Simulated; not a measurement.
A set of 12 reactions (group exchange), with CCSD(T)/CBS values in kJ/mol:

```json
{"reaction": "`C[SiH2]C(C)O` + `CSSC` → `CCSSC` + `CC(O)[SiH3]`", "ΔE": "35.2"}
{"reaction": "`[OH][Ge]([OH])([F])[SiH3]` + CH₄ → `[CH3][Ge]([OH])([OH])[SiH3]` + H–F", "ΔE": "87.4"}
{"reaction": "`O[SiH](F)[O][SnH3]` + CH₃OH → `O[CH2][SnH3]` + `O[SiH](O)F`", "ΔE": "79.6"}
{"reaction": "`C[Si]1(N)CO1` + CH₄ → `C[Si]1(C)CO1` + NH₃", "ΔE": "68.3"}
{"reaction": "`C[Se][BH][GeH3]` + `N=CC=O` → `O=C[BH][GeH3]` + `C[Se]C=N`", "ΔE": "129.8"}
{"reaction": "`N[CH]([SiH3])[SnH3]` + `[InH3]` → `N[CH]([SiH3])[InH2]` + `[SnH4]`", "ΔE": "1.8"}
{"reaction": "`C#[C][In]([SiH3])[Cl]` + CH₄ → `[CH3][In]([SiH3])[Cl]` + `C#C`", "ΔE": "47.1"}
{"reaction": "`C/N=C(\\C)NC` + `B1CO1` → `CC1BO1` + `CNC(C)=N`", "ΔE": "-46.5"}
{"reaction": "`C=C([SiH3])[TeH]` + `FC(F)F` → `FC(F)(F)[TeH]` + `C=C[SiH3]`", "ΔE": "43.9"}
{"reaction": "`C[B](C)[InH2]` + `BC1CO1` → `BC1(C)CO1` + `C[BH][InH2]`", "ΔE": "35.2"}
{"reaction": "`N[SiH2]C(O)O` + SiH₄ → `OC(O)[SiH3]` + `N[SiH3]`", "ΔE": "16.5"}
{"reaction": "`[GeH3][CH2]Br` + `CCC` → `CCCCBr` + GeH₄", "ΔE": "12.5"}
```

Isolated molecules relaxed with PBE0-D4/def2-TZVP; ΔE leaves out vibrations. CBS: MP2 limit from def2 TZ/QZ plus the TZ coupled-cluster correction, frozen cores. This one scheme is used for every species. Functionals use def2-TZVPP. B3LYP here is the variant with VWN-RPA as its local correlation; programs differ in this. def2 core potentials past Kr. For Br, Ge, In, Se, Sn, Te outer-core shells are correlated without core-valence functions, which leaves a few kJ/mol of doubt a bond. Scalar relativity is left out up to krypton. Each species was taken in one conformer, which may not be the lowest.

(1) Give the mean, mean absolute and largest difference (level minus CCSD(T)/CBS, kJ/mol) for: PBE-D4, PBE0-D4, B3LYP-D4, ωB97M-V, B2PLYP, PBE, r2SCAN, PBE0, HF/def2-TZVPP, MP2/def2-TZVPP, SCS-MP2/def2-TZVPP, CCSD/def2-TZVPP, HF/def2-QZVPP, MP2/def2-QZVPP. (Estimate.)

The largest T1 diagnostic in the set is 0.018, for `O=C[BH][GeH3]` (customary mark 0.02).

CCSD(T)/CBS is a level of theory with its own doubt, and the functionals carry their triple-zeta basis error, so these figures describe this set and don't rank the functionals.

Answers

(1) The program gave:
```json
{"level": "PBE-D4", "mean": "-3.9", "mean absolute": "6.5", "largest": "-20.6"}
{"level": "PBE0-D4", "mean": "-1.8", "mean absolute": "3.3", "largest": "-9.2"}
{"level": "B3LYP-D4", "mean": "-0.1", "mean absolute": "4.0", "largest": "-13.5"}
{"level": "ωB97M-V", "mean": "-0.5", "mean absolute": "3.5", "largest": "-11.6"}
{"level": "B2PLYP", "mean": "0.5", "mean absolute": "3.7", "largest": "15.5"}
{"level": "PBE", "mean": "-4.5", "mean absolute": "7.3", "largest": "-23.0"}
{"level": "r2SCAN", "mean": "-1.1", "mean absolute": "5.3", "largest": "-17.2"}
{"level": "PBE0", "mean": "-2.4", "mean absolute": "4.2", "largest": "-10.9"}
{"level": "HF/def2-TZVPP", "mean": "4.7", "mean absolute": "8.5", "largest": "31.0"}
{"level": "MP2/def2-TZVPP", "mean": "1.7", "mean absolute": "2.4", "largest": "12.7"}
{"level": "SCS-MP2/def2-TZVPP", "mean": "2.1", "mean absolute": "3.2", "largest": "7.8"}
{"level": "CCSD/def2-TZVPP", "mean": "0.9", "mean absolute": "1.5", "largest": "4.9"}
{"level": "HF/def2-QZVPP", "mean": "4.9", "mean absolute": "8.9", "largest": "33.0"}
{"level": "MP2/def2-QZVPP", "mean": "1.4", "mean absolute": "1.8", "largest": "11.2"}
```

Wall-clock times of runs on species here (2 to 16 atoms): PBE-D4/def2-TZVPP single point (46 runs), 0.2 to 8 s each on 2 to 4 threads, plus one NVIDIA H100 GPU for 2 of the runs; B3LYP-D4/def2-TZVPP single point (46 runs), 0.25 to 15 s each on 2 to 4 threads, plus one NVIDIA H100 GPU for 2 of the runs; wB97M-V/def2-TZVPP single point (46 runs), 0.55 to 32 s each on 2 to 4 threads, plus one NVIDIA H100 GPU for 2 of the runs; CCSD(T)/def2-QZVPP single point (12 runs), 0.75 to 87 s each on 2 to 4 threads, plus one NVIDIA H100 GPU for 2 of the runs; MP2/def2-QZVPP single point (34 runs), 5.5 to 77 s each on 2 to 4 threads, plus one NVIDIA H100 GPU for 2 of the runs; PBE0-D4/def2-TZVP vibrational analysis (44 runs), 1.2 s to 9.3 min each on 2 to 4 threads, plus one NVIDIA H100 GPU for one of the runs. They ran on various AMD EPYC, Arm Neoverse and Intel Xeon processors (where recorded). Some hosts and some GPUs were shared, and the program was a development build.
